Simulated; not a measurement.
Reactions of BClH2O2, SMILES `OB(O)Cl`.

Isolated molecules relaxed with PBE0-D4/def2-TZVP; ΔE leaves out vibrations. CCSD(T)/CBS is the MP2 limit (def2-TZVPP, def2-QZVPP) plus CCSD(T) − MP2 in def2-TZVPP, frozen cores. This one scheme is used for every species. DFT in def2-TZVPP. B3LYP here is the variant with VWN-RPA as its local correlation; programs differ in this. Elements past krypton have def2 core potentials. For Ge, Te outer-core shells are correlated without core-valence functions, which leaves a few kJ/mol of doubt a bond. Scalar relativity is left out up to krypton. Each species was taken in one conformer, which may not be the lowest.

| reaction | B3LYP-D4 (kJ/mol) | HF/CBS(def2) (kJ/mol) | ωB97X-V (kJ/mol) | CCSD/CBS(def2) (kJ/mol) |
| --- | --- | --- | --- | --- |
| `OB(O)Cl` + H₂S → `OB(O)S` + HCl | 31 | 38 | 32 | 31 |
| `OB(O)Cl` + silanol → `OB(O)O[SiH3]` + HCl | -47 | -57 | -44 | -48 |
| `OB(O)Cl` + `O=C/C=C\O` → `O[B-]1(Cl)OC=CC=[O+]1` + H₂O | 10 | 13 | 4 | 2 |
| `OB(O)Cl` + `C#CB[SiH2]C` → `C[SiH2]B(O)Cl` + `C#CBO` | -7 | 3 | -9 | -8 |
| `OB(O)Cl` + `[CH3][GeH3]` → `[CH3][GeH2][B](O)O` + HCl | 104 | 127 | 106 | 102 |
| `OB(O)Cl` + `CC(C)[TeH]` → `CC(C)[Te]B(O)O` + HCl | 46 | 64 | 47 | 43 |
| `OB(O)Cl` + `CBN` → `CB(N)B(O)Cl` + H₂O | 143 | 168 | 142 | 139 |

Task: Give the CCSD(T)/CBS values in the same order. (An estimate is asked.)

Result: The calculation gave: 30, -46, 1, -10, 100, 39, 135 kJ/mol.

Largest T1 diagnostic: 0.018, for `O=C/C=C\O`.

Wall times of runs on species here (2 to 16 atoms): CCSD(T)/def2-QZVPP single point (3 runs), 0.95 to 8 s each on 2 threads; PBE0-D4/def2-TZVP vibrational analysis (16 runs), 0.8 s to 4 min each on 2 to 8 threads, plus one NVIDIA H100 GPU for one of the runs. They ran on various AMD EPYC and Arm Neoverse processors (where recorded). Some hosts and some GPUs were shared with other jobs. The program was a development build.
